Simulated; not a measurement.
Computed with an electronic-structure code on PBE0-D4/def2-TZVP structures; ΔE is electronic, products minus reactants. CBS: MP2 limit from def2 TZ/QZ plus the TZ coupled-cluster correction, frozen cores. Functionals use def2-TZVPP. B3LYP here is the variant with VWN-RPA as its local correlation; programs differ in this. HSE06 is defined as in plane-wave codes. Each species was taken in one conformer, which may not be the lowest.

Reaction (formal exchange of groups at a C–C bond): `BN([SiH3])CC` + `C=C=C=N` → `CC=C=C=N` + `BN(C)[SiH3]`

```tsv
level	ΔE (kcal/mol)	difference from CCSD(T)/CBS
LDA (SPW92)	-3.9	-1.8
PBE-D4	-3.5	-1.4
revPBE-D4	-3.0	-0.9
BLYP-D4	-2.9	-0.8
r2SCAN-D4	-3.4	-1.3
B97M-V	-3.1	-1.0
PBE0-D4	-3.3	-1.2
B3LYP-D4	-2.9	-0.8
r2SCANh-D4	-3.4	-1.3
r2SCAN0-D4	-3.2	-1.1
HSE06-D4	-3.3	-1.2
BHLYP-D4	-2.7	-0.6
CAM-B3LYP-D4	-2.8	-0.7
ωB97M-V	-2.4	-0.3
B2PLYP	-3.4	-1.3
PBE	-4.2	-2.1
revPBE	-4.5	-2.4
BLYP	-4.3	-2.2
r2SCAN	-3.7	-1.6
PBE0	-3.9	-1.8
B3LYP	-3.9	-1.8
r2SCANh	-3.6	-1.5
r2SCAN0	-3.5	-1.4
HSE06	-3.9	-1.8
BHLYP	-3.5	-1.4
CAM-B3LYP	-3.4	-1.3
LC-ωPBE	-3.3	-1.2
RPA@PBE/def2-TZVPP	-1.4	0.7
HF/def2-SVP	-3.2	-1.1
MP2/def2-SVP	-2.6	-0.5
CCSD/def2-SVP	-1.8	0.3
CCSD(T)/def2-SVP	-1.8	0.3
MP2/def2-TZVPP	-2.7	-0.6
SCS-MP2/def2-TZVPP	-2.5	-0.4
CCSD/def2-TZVPP	-2.0	0.1
CCSD(T)/def2-TZVPP	-2.0	0.1
HF/def2-QZVPP	-3.2	-1.1
SCS-MP2/def2-QZVPP	-2.6	-0.5
MP2/CBS(def2)	-2.9	-0.8
CCSD/CBS(def2)	-2.1	0.0
CCSD(T)/CBS	-2.1	0
```

Largest T1 diagnostic among the species: 0.016.

Leaving LDA and LC-ωPBE aside and taking each functional with its dispersion term where it has one, the values spread over 1.1 kcal/mol, from PBE-D4 to ωB97M-V. The D4 term adds +1.1 kcal/mol with B3LYP and +0.6 kcal/mol with PBE0; it sums over pairs of atoms, weighted by their polarisabilities, and B3LYP, whose exchange is more repulsive, gets the larger term. From BLYP to BHLYP (50 % exact exchange), in def2-TZVPP and without D4, ΔE moves by +0.8 kcal/mol.

CCSD(T)/CBS has its own doubt, a few kJ/mol and more with outer-core shells, so smaller differences from it don't rank the levels.

Wall-clock times of runs on species here (7 to 15 atoms): LC-wPBE/def2-TZVPP single point (2 runs), 1.6 to 3.2 s each on 2 threads; PBE0-D4/def2-TZVPP single point (4 runs), 1.8 to 7 s each on 2 to 4 threads; HSE06-D4/def2-TZVPP single point, 5.5 s on 2 threads; r2SCAN-D4/def2-TZVPP single point (4 runs), 3.1 to 11 s each on 2 to 4 threads; wB97M-V/def2-TZVPP single point (4 runs), 6.5 to 26 s each on 2 to 4 threads; CCSD(T)/def2-TZVPP single point (4 runs), 27 s to 24 min each on 2 to 4 threads. They ran on various Arm Neoverse processors (where recorded). Some hosts were shared, so the times are rough. The program was a development build.
